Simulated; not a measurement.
`C[BH][InH2]` + `O=CO` → `CBOC=O` + `[InH3]` at 400 K and 1 bar (cleavage of the B–In bond).

Computed with an electronic-structure code on PBE0-D4/def2-TZVP structures; ΔE is electronic, products minus reactants. CCSD(T)/CBS is the MP2 limit (def2-TZVPP, def2-QZVPP) plus CCSD(T) − MP2 in def2-TZVPP, frozen cores. This one scheme is used for every species. def2 core potentials past Kr. For In outer-core shells are correlated without core-valence functions, which leaves a few kJ/mol of doubt a bond. One conformer a species, not always the lowest.

```
      species  CCSD(T)/CBS energy (Eh)  H − E (kJ/mol)  S (J/(mol·K))
`C[BH][InH2]`               -256.21482           185.2          360.2
       `O=CO`               -189.60296           105.1          262.3
     `CBOC=O`               -254.29681           221.9          355.4
     `[InH3]`               -191.56739            59.8          243.4
```

H − E and S are ideal-gas, rigid-rotor, harmonic terms from PBE0-D4/def2-TZVP, for one conformer and one mirror image of each species. 1 Eh = 2625.50 kJ/mol, R = 8.31446 J/(mol·K).

Task: By hand: ΔE, ΔH, ΔS and ΔG.

Result: ΔE = (-254.29681) + (-191.56739) − (-256.21482) − (-189.60296) = -0.04642 Eh = -121.9 kJ/mol. Δ(H − E) = 221.9 + 59.8 − 185.2 − 105.1 = -8.6, so ΔH = -130.5 kJ/mol. ΔS = 355.4 + 243.4 − 360.2 − 262.3 = -23.7 J/(mol·K). ΔG = -130.5 − 400 × (-23.7)/1000 = -121.0 kJ/mol.

Task: By hand: the equilibrium constant, and the temperature at which ΔG would vanish if ΔH and ΔS stayed fixed.

Result: log₁₀ K = −ΔG/(RT ln 10) = 15.8. ΔG = 0 at ΔH/ΔS = 5506 K, far beyond where these terms or the molecules hold.

ΔH outweighs TΔS. A doubt of 5 kJ/mol in ΔE shifts log₁₀ K by 0.7 here. Other conformers and mirror images would add mixing entropy, several J/(mol·K) or more a flexible species. These are equilibria of isolated gas molecules and say nothing of rates. Largest T1 diagnostic: 0.016 (customary marks: 0.02 for closed shells, 0.045 for open ones).

Wall-clock times of runs on species here (4 to 10 atoms): PBE0-D4/def2-TZVPP single point (4 runs), 1.1 to 2.4 s each; MP2/def2-QZVPP single point (2 runs), 14 to 20 s each; PBE0-D4/def2-TZVP relaxation (4 runs), 6.5 to 64 s each; CCSD(T)/def2-TZVPP single point (4 runs), 3.8 to 94 s each; PBE0-D4/def2-TZVP vibrational analysis (4 runs), 30 s to 1.9 min each; CCSD(T)/def2-QZVPP single point (2 runs), 33 s to 8 min each. They ran on 2 threads of various AMD EPYC, Arm Neoverse and Intel Xeon processors (where recorded). Some hosts were shared, so the times are rough. The program was a development build.
